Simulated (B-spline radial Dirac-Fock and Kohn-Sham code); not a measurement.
## Energy-loss ionisation edge N7 of Bk

System: the free berkelium atom in the configuration 1s2 2s2 2p6 3s2 3p6 3d10 4s2 4p6 4d10 4f14 5s2 5p6 5d10 5f9 6s2 6p6 7s2. Method: the first Born approximation with generalised oscillator strengths from a Dirac-Hartree-Slater potential (longitudinal and transverse terms; continuum final states only, so no white lines or fine structure). Computed with a radial atomic solver. The edge is taken at 495.0 eV (tabulated value).

Partial cross sections σ(β, Δ) in barn, integrated over a window Δ above the edge and up to the collection semi-angle β, for parallel illumination:

```
E₀ (kV)  β (mrad)  Δ = 25 eV  Δ = 50 eV  Δ = 100 eV  Δ = 200 eV  Δ = 300 eV
     60         5       35.5       83.4         547        2550        4000
     60        10          ?          ?           ?           ?           ?
     60        20        146        350        2220       11000       18200
     80         5       39.9       94.4         630        2990        4740
    100         5       42.7        101         685        3290        5270
    120         5       44.5        106         723        3520        5670
    120        20        126        303        1860        9310       15700
    120       100        243        591        2710       12400       21100
    200        10       76.4        184        1220        6200       10400
    200        20        116        278        1640        8150       13800
    200        50        171        417        2020        9480       16200
    200       100        183        445        2090        9640       16400
    300        20        111        268        1510        7470       12700
    300       100        153        371        1770        8250       14100
```

Q: Give the row for 60 kV and 10 mrad.

A: 80.4 b for 25 eV, 191 b for 50 eV, 1270 b for 100 eV, 6150 b for 200 eV, 9940 b for 300 eV.
